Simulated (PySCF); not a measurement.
**From PBE/pcSseg-1 to mPW1PW91/pcSseg-1: the HOMO–LUMO gap of 8 molecules**

Settings: PySCF, density fitting, no solvent, no relativity; the PBE0-D3(BJ)/def2-SVP geometry of a molecule is the same in every run. Shieldings use GIAOs. PBE: no exact exchange; mPW1PW91: 25 % exact exchange.

HOMO–LUMO gap (eV):

```
             molecule  PBE/pcSseg-1  mPW1PW91/pcSseg-1
      C=C[Si@H]1C=CC1          4.86               6.95
       C[SiH]1C=CC=C1          3.33               5.24
      C#C/C=C/[SiH2]C          3.93               5.86
    C#C/C([SiH3])=C/C          3.84               5.77
              CCB(C)P          4.18               6.21
[SiH3][SiH2][SiH2]BCl          3.38               5.43
      CC1=CC=C[SiH2]1          3.22               5.11
      C#CC(=C)[SiH2]C          4.07                  ?
```

Problem. Predict the missing value of `C#CC(=C)[SiH2]C` from the other molecules.

Solution. The functional change moves the other 7 molecules by +1.98 eV on average (standard deviation 0.08), which puts `C#CC(=C)[SiH2]C` at 4.07 + 1.98 = 6.05 eV. A straight line through the pairs, y = 1.091x + 1.63, gives 6.07 eV. The run gave 6.04 eV: the mean change misses by 0.01, the line by 0.03 eV.

Problem. Which of the two rules would one have trusted beforehand?

Solution. Leaving out each listed molecule in turn and predicting it from the rest, the mean change misses by 0.081 eV on average and the line by 0.062; so the fitted line, and for `C#CC(=C)[SiH2]C` it wasn't the closer one.

Problem. How even is the effect, and which conclusions about the order would change?

Solution. Among the 7 molecules with both values given it runs from +1.89 eV for `CC1=CC=C[SiH2]1` to +2.09 eV for `C=C[Si@H]1C=CC1`; `C#CC(=C)[SiH2]C` moves by +1.97 eV, inside this range. The change is of one sign for all of them. No pair among the 7 changes order.

Neither level serves as a reference here, and other classes of molecule may behave otherwise.

Wall times with 13 to 15 atoms in the input: mPW1PW91/pcSseg-1 NMR shielding (8 runs), 12 to 20 s each; PBE/pcSseg-1 NMR shielding (8 runs), 19 to 31 s each. They ran on one thread of various Arm Neoverse processors. The times give a sense of scale, and aren't a controlled comparison. The hosts were shared, so the times are rough.
